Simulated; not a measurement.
Results of a calculation; reference values are marked as such.
Species: Fr46+. Configuration: [Kr] 4d5.

Level of theory: scalar-relativistic Kohn-Sham, PBE, spin-unpolarised, spherical densities, finite nucleus; Fermi nuclear charge, rms radius 5.6951 fm (a radial shooting solver on a logarithmic mesh with Libxc functionals).

Energy parts (hartree):
part                       energy
total                 -22814.3106
kinetic                26454.1793
electron-nucleus      -53785.3989
Hartree                 4853.7506
exchange-correlation    -336.8416

Orbitals (lengths in bohr, moments of r in powers of bohr; r(90%) holds 90 % of the orbital's charge):
orbital  occ.  eigenvalue (hartree)  <1/r>  r(90%)
1s          2             -3804.739  111.3  0.0273
2s          2             -762.8862  26.21  0.0969
2p          6             -657.8273  22.51  0.0934
3s          2             -247.6652  9.800   0.233
3p          6             -217.8829  8.748   0.241
3d         10             -190.3831  8.160   0.225
4s          2             -111.3971  4.648   0.458
4p          6             -100.5637  4.239   0.481
4d          5             -89.70487  3.952   0.489

The highest occupied level is 4d at -2441.0 eV. The electron density at the nucleus is 4.46e+06 e/bohr^3 (large components only). The density falls to 0.001 e/bohr^3 at r = 0.92 bohr.

Cost: the run behind this took 0.13 s of wall time on one thread (processor not recorded).
